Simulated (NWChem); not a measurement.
```json
[
 {"": "A", "SMILES": "N[Si]S", "formula": "SiNH3S, singlet", "geometry optimised at": "PBE0/def2-SVP"},
 {"": "B", "SMILES": "O[Si](O)(F)Cl", "formula": "SiH2O2ClF", "geometry optimised at": "PBE0/def2-SVP"},
 {"": "C", "SMILES": "[Sn]([NH2])[SH]", "formula": "SnNH3S, singlet", "geometry optimised at": "PBE0/def2-SVP"},
 {"": "D", "SMILES": "[Si](O)(F)(O)F", "formula": "SiH2O2F2", "geometry optimised at": "PBE0/def2-SVP"}
]
```

Rank by lowest singlet excitation energy, lowest first, as NWChem gives it at PBE0/def2-SVPD, TDA; def2 core potentials past Kr. Flexible species stand in one conformer each, which need not be the lowest.

C (4.13 eV), A (4.53 eV), B (8.00 eV), D (8.55 eV)
